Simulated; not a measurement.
Spin polarisation of the 6d2 shell in Rf. Start: [Rn] 5f14 6d(up 1, down 1) 7s2; electrons of 6d are moved from spin down to spin up, other shells keep equal spins. All-electron calculation, scalar-relativistic Kohn-Sham, r2SCAN, spin-polarised, spherical densities, finite nucleus; meta-GGA in the generalised Kohn-Sham scheme; Fermi nuclear charge, rms radius of each element as measured or else 0.836 A^(1/3) + 0.57 fm. Program: a radial shooting solver on a logarithmic mesh with Libxc functionals.

moment (Bohr magnetons),E - E(0) (eV),e(6d up) (eV),e(6d down) (eV),7s down minus up (eV),5f down minus up (eV)
0,0.000,-2.052,-2.052,0.000,0.000
0.5,-0.041,-2.202,-1.877,0.257,0.045
1,-0.164,-2.331,-1.667,0.515,0.090
1.5,-0.375,-2.442,-1.412,0.783,0.134
2,-0.678,-2.540,-1.174,1.094,0.179

At moment 2 the spin-polarisation energy is -0.678 eV and the 6d exchange splitting 1.367 eV, that is 0.683 eV per Bohr magneton; E = -I m^2/4 would give I = 0.678 eV.

Run times: 5 timed runs behind this took 0.31 to 0.35 s of wall time each (median 0.33 s), on one thread (processor not recorded).
